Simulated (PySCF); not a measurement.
Several orderings of computed values.

Species are written as SMILES; each is one conformer at its optimised geometry, gas phase, non-relativistic unless stated. Electronic properties by PySCF.

Dipoles, sizes and rotational constants follow the conformer. The torsions of the flexible species, by atom-mapped SMILES:
- `[CH3:1][C@H:2]([OH:3])[C:4]#[N:5]`: H–O3–C2–C1 -61°
- `[CH:1]#[C:2][CH2:3][N:4]([CH:5]=[CH2:6])[CH:7]=[O:8]`: C2–C3–N4–C5 -68°, C3–N4–C5–C6 2°, C3–N4–C7–O8 1°
- `[F:1][C:2]([F:3])([F:4])[c:5]1[n:6][n:7][cH:8][o:9]1`: F1–C2–C5–N6 120°
- `[OH:1][NH:2][c:3]1[cH:4][cH:5][cH:6][cH:7][cH:8]1`: O1–N2–C3–C4 27°, H–O1–N2–C3 -102°
- `[CH3:1][O:2][c:3]1[cH:4][cH:5][cH:6][n:7][cH:8]1`: C1–O2–C3–C4 180°
- `[CH:1]#[C:2][C:3](=[O:4])[N:5]([CH3:6])[CH:7]=[CH2:8]`: C2–C3–N5–C6 179°, C3–N5–C7–C8 180°

Problem. Rank by HOMO energy, lowest first (CAM-B3LYP/def2-SVPD at GFN2-xTB geometries).
A. `C#CCN(C=C)C=O`
B. `C1=NCCO1`
C. `ONc1ccccc1`
D. `C[C@H](O)C#N`
E. `FC(F)(F)c1nnco1`
F. `Cc1cccc[n+]1[O-]`

Solution. D (-10.54 eV), E (-10.25 eV), B (-8.70 eV), A (-8.27 eV), F (-7.56 eV), C (-7.34 eV).

Problem. Rank by smallest rotational constant, highest first (GFN2-xTB).
A. `N#C[C@H](C)O`
B. `ONc1ccccc1`
C. `c1cc[n+](c(C)c1)[O-]`
D. `COc1cccnc1`
E. `C/N=C/C#CC(C)=O`
F. `FC(F)(F)c1nnco1`
G. `C1=NCCO1`

Solution. G (4.465 GHz), A (3.055 GHz), C (1.419 GHz), D (1.238 GHz), B (1.185 GHz), F (1.122 GHz), E (0.658 GHz).

Problem. Rank by static isotropic polarisability, lowest first (CAM-B3LYP/def2-SVPD at GFN2-xTB geometries).
A. `FC(F)(F)c1nnco1`
B. `ONc1ccccc1`
C. `C1=NCCO1`
D. `COc1cccnc1`

Solution. C (43.2 au), A (51.0 au), D (79.4 au), B (82.5 au).

Problem. Rank by lowest singlet excitation, lowest first (TDDFT CAM-B3LYP/def2-SVPD at GFN2-xTB geometries).
A. `Cc1cccc[n+]1[O-]`
B. `FC(F)(F)c1nnco1`
C. `C1=NCCO1`
D. `C[C@H](O)C#N`
E. `C#CCN(C=C)C=O`
F. `ONC1=CC=CC=C1`

Solution. A (4.57 eV), F (5.00 eV), B (5.47 eV), E (5.58 eV), C (6.48 eV), D (7.45 eV).

Problem. Rank by dipole moment, lowest first (CAM-B3LYP/def2-SVPD at GFN2-xTB geometries).
A. `C#CC(=O)N(C)C=C`
B. `Cc1cccc[n+]1[O-]`
C. `FC(F)(F)c1nnco1`
D. `C[C@H](O)C#N`
E. `C1=NCCO1`

Solution. E (1.72 D), A (2.90 D), C (3.11 D), D (3.34 D), B (3.99 D).

Problem. By how much do the two ends of that ranking differ?

Solution. By 2.27 D, between `Cc1cccc[n+]1[O-]` and `C1=NCCO1`.

Problem. Rank by lowest triplet excitation (Tamm–Dancoff), highest first (TDA CAM-B3LYP/def2-SVPD at GFN2-xTB geometries).
A. `C#CC(=O)N(C)C=C`
B. `c1c(OC)cccn1`
C. `FC(F)(F)c1nnco1`
D. `Cc1cccc[n+]1[O-]`
E. `ONC1=CC=CC=C1`
F. `C[C@H](O)C#N`

Solution. F (6.39 eV), C (4.54 eV), B (4.06 eV), E (3.94 eV), A (3.78 eV), D (2.78 eV).

Problem. Give the two extremes of that set in kJ/mol.

Solution. `Cc1cccc[n+]1[O-]`: 268 kJ/mol; `C[C@H](O)C#N`: 617 kJ/mol.

Cost: 9 timed runs behind this (inputs of 10 to 15 atoms) took 9.6 to 78 s of wall time each (median 36 s), on one thread (processor not recorded).
